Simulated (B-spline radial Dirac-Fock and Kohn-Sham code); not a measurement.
Binding energies of Pu⁷³⁺ at several levels of theory

System: plutonium as Pu⁷³⁺, configuration [Ar] 3d3.

The density-functional columns are spherical, spin-unpolarised Dirac-Kohn-Sham results without Breit or QED terms: −ε is minus the orbital energy of the initial state and ΔSCF the difference of two total energies. The reference in the last column comes from Dirac-Fock (average of configuration) total-energy differences with a finite nucleus, the Breit interaction including its frequency dependence, and self-energy and vacuum-polarisation corrections. All numbers are from an atomic code on a B-spline grid, in eV; a selection of levels is shown. For the 1s level of heavy atoms much of the gap between ΔSCF and the reference is the Breit and QED part, -795.4 eV here; for other levels the error of the functional can be larger.

```tsv
level	LDA −ε	LDA ΔSCF	Dirac-Fock
K (1s)	127781.5	128639.2	127842.2
L1 (2s)	28774.6	28981.7	28986.0
L2 (2p1/2)	28056.8	28315.4	28191.0
L3 (2p3/2)	23748.7	23957.4	23923.2
M1 (3s)	11048.0	11133.4	11156.8
M2 (3p1/2)	10759.5	10851.2	10825.7
M3 (3p3/2)	9640.5	9721.9	9716.3
M4,5 (3d)	9099.1	9192.7	9184.5
```

Values without a named source are computed, but for edge energies of neutral atoms, which are taken from tables.
